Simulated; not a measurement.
Species: the nobelium ion No2+. Configuration: [Xe] 4f14 5d10 5f14 6s1 6p6 6f1 (not the ground configuration).

Method: Dirac Kohn-Sham, LDA (Slater exchange, Perdew-Wang correlation), spin-unpolarised, spherical densities, point nucleus; open shells fill j = l - 1/2 first; computed with a radial shooting solver on a logarithmic mesh with Libxc functionals.

Energy parts (eV):
| part | energy |
|---|---|
| total | -1001120.34 |
| kinetic | 1319302.44 |
| electron-nucleus | -2670395.54 |
| Hartree | 365353.98 |
| exchange-correlation | -15381.22 |

Orbitals (lengths in bohr, moments of r in powers of bohr):
| orbital | occ. | eigenvalue (eV) | <1/r> |
|---|---|---|---|
| 1s1/2 | 2 | -149917.2 | 151.3 |
| 2s1/2 | 2 | -29182.46 | 39.19 |
| 2p1/2 | 2 | -28215.52 | 38.97 |
| 2p3/2 | 4 | -21722.36 | 25.71 |
| 3s1/2 | 2 | -7612.413 | 14.01 |
| 3p1/2 | 2 | -7176.286 | 13.87 |
| 3p3/2 | 4 | -5639.914 | 10.34 |
| 3d3/2 | 4 | -4984.763 | 10.24 |
| 3d5/2 | 6 | -4694.868 | 9.620 |
| 4s1/2 | 2 | -2064.782 | 5.996 |
| 4p1/2 | 2 | -1863.341 | 5.870 |
| 4p3/2 | 4 | -1442.320 | 4.658 |
| 4d3/2 | 4 | -1133.521 | 4.489 |
| 4d5/2 | 6 | -1059.872 | 4.269 |
| 4f5/2 | 6 | -652.4671 | 4.037 |
| 4f7/2 | 8 | -631.7627 | 3.955 |
| 5s1/2 | 2 | -496.5118 | 2.734 |
| 5p1/2 | 2 | -412.6074 | 2.615 |
| 5p3/2 | 4 | -301.0697 | 2.145 |
| 5d3/2 | 4 | -180.8190 | 1.925 |
| 5d5/2 | 6 | -164.5192 | 1.834 |
| 5f5/2 | 6 | -31.9994 | 1.326 |
| 5f7/2 | 8 | -29.5748 | 1.285 |
| 6s1/2 | 1 | -88.7347 | 1.134 |
| 6p1/2 | 2 | -63.3754 | 1.011 |
| 6p3/2 | 4 | -45.7164 | 0.8134 |
| 6d3/2 | 0 | -19.6845 | 0.5607 |
| 6d5/2 | 0 | -18.5109 | 0.5302 |
| 6f5/2 | 1 | -6.2692 | 0.2066 |
| 6f7/2 | 0 | -6.2375 | 0.2055 |
| 7s1/2 | 0 | -20.7667 | 0.4351 |

The highest occupied level is 6f5/2 at -6.269 eV. The configuration is held as typed, so some empty levels lie below it. The density falls to 0.001 e/bohr^3 at r = 3.90 bohr.

Time and hardware: the calculation behind this took 0.24 s on one thread (processor not recorded).
